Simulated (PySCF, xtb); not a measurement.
2-(furan-2-yl)-1,3,4-oxadiazole (C6H4N2O2), SMILES c1coc(-c2nnco2)c1.

xtb with GFN2-xTB at its own geometry gives an orbital gap of 3.18 eV and a dipole moment of 4.25 D.

Geometry: PBE0-D3(BJ)/def2-SVP. One conformer was computed; it need not be the lowest.

What does PySCF with CAM-B3LYP/def2-SVP give? (An estimate is asked for; the answer gives what the named calculation found.)

gap 7.72 eV (levels -7.93 and -0.22 eV), dipole 4.15 D.
